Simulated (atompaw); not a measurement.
**Cutoff test, Zr, PAW (atompaw)**

- Element: Zr
- Generator: atompaw 4.2.0.5
- Type: PAW
- Functional: PBE
- Relativity: scalar-relativistic
- Frozen core: [Ar] 3d10
- Valence charge: 12
- Reference configuration: 4s2 4p6 4d2 5s2 5p0
- Partial waves: 4s (bound): rc 1.75 bohr; 5s (bound): rc 2.45 bohr; 4p (bound): rc 1.95 bohr; 5p (bound, empty): rc 2.45 bohr; 4d (bound): rc 2.45 bohr; 4d channel at 3.55 Ry: rc 2.10 bohr; 4f channel at 0.2 Ry: rc 1.90 bohr
- Local potential: troulliermartins scheme with l = 4 at 1 Ry, radius 1.90 bohr
- Core correction: smooth core density matched at 1.65 bohr
- Augmentation charge: sinc compensation charge, radius 1.80 bohr; PAW radius 2.45 bohr; waves and projectors: custom polynom vanderbiltortho

The pseudo-atom Hamiltonian at the reference potential is diagonalised in spherical Bessel functions j_l(qr) that vanish at 20 bohr, with q² up to the cutoff. All-electron valence levels (Ry): 4s -4.0060, 5s -0.3263, 4p -2.3859, 5p -0.1080, 4d -0.2645.

Problem. How do the lowest levels (Ry) of each channel move with the cutoff, and are there ghosts?

Solution.

```tsv
cutoff (Ry)	s #1	s #2	s #3	p #1	p #2	d #1	f #1	f #2	Σ f·Δε (mRy)
8	-3.9333	-0.3255	0.0010	-1.6892	-0.1002	-0.2007	0.1010	0.2136	4454.7
10	-3.9871	-0.3261	0.0009	-2.1427	-0.1067	-0.2423	0.1010	0.2135	1541.9
12	-4.0022	-0.3261	0.0009	-2.3152	-0.1078	-0.2591	0.1010	0.2135	442.9
15	-4.0053	-0.3262	0.0009	-2.3781	-0.1079	-0.2635	0.1010	0.2135	50.5
18	-4.0057	-0.3263	0.0009	-2.3842	-0.1079	-0.2640	0.1010	0.2135	11.9
21	-4.0057	-0.3263	0.0009	-2.3850	-0.1079	-0.2641	0.1010	0.2135	7.1
25	-4.0059	-0.3263	0.0009	-2.3851	-0.1080	-0.2643	0.1010	0.2135	5.7
30	-4.0060	-0.3263	0.0009	-2.3855	-0.1080	-0.2645	0.1010	0.2135	2.3
35	-4.0060	-0.3263	0.0009	-2.3858	-0.1080	-0.2645	0.1010	0.2135	0.6
40	-4.0060	-0.3263	0.0009	-2.3858	-0.1080	-0.2645	0.1010	0.2135	0.4
45	-4.0060	-0.3263	0.0009	-2.3859	-0.1080	-0.2645	0.1010	0.2135	0.3
400	-4.0060	-0.3263	0.0009	-2.3859	-0.1080	-0.2645	0.1010	0.2135	0.0
```

Result: no extra level below or beside the all-electron valence levels (s, p, d, f tested); 10 mRy is reached at 21 Ry and 1 mRy at 35 Ry.

Timing: the atompaw run behind this took 15 s on one thread (processor not recorded).
